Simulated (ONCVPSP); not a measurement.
**Building the ONCV potential for tin (PBE, scalar-relativistic).**

- Element: Sn
- Generator: ONCVPSP 4.0.1
- Type: optimised norm-conserving Vanderbilt (ONCV)
- Functional: PBE
- Relativity: scalar-relativistic
- Frozen core: [Kr]
- Valence charge: 14
- Reference configuration: 4d10 5s2 5p1.5 (charge +0.5)
- Partial waves: 5s: rc 1.90 bohr, ncon 4, nbas 8, qcut 4 1/bohr, 2 projectors, debl 0.4 Ha; 5p: rc 2.70 bohr, ncon 4, nbas 7, qcut 3.5 1/bohr, 2 projectors, debl 0.4 Ha; 4d: rc 0.95 bohr, ncon 3, nbas 6, qcut 11.8 1/bohr, 2 projectors, debl 2.7 Ha
- Local potential: polynomial inside 0.95 bohr (lpopt 1, dvloc0 2 Ha)
- Core correction: none

All-electron outer shells of the reference configuration (PBE, scalar-relativistic, ld1.x):

| shell | level (eV) | outermost node (bohr) | outermost maximum (bohr) |
| --- | --- | --- | --- |
| 4s | -137.71 | 0.40 | 0.74 |
| 4p | -93.48 | 0.41 | 0.79 |
| 4d | -29.61 | 0.39 | 0.88 |
| 5s | -14.02 | 0.98 | 1.99 |
| 5p | -6.83 | 1.09 | 2.49 |

(1) Does the generator finish with these settings?

Answers

(1) No. ONCVPSP 4.0.1 stopped with "ERROR pspot: first pseudo wave function has node, program will stop": the optimised pseudo-wave of the first projector has a node, so the radial equation cannot be inverted for a potential. It happened in the s channel.

Time and hardware: the ONCVPSP run behind this lasted 0.28 s of wall time on one thread (processor not recorded).
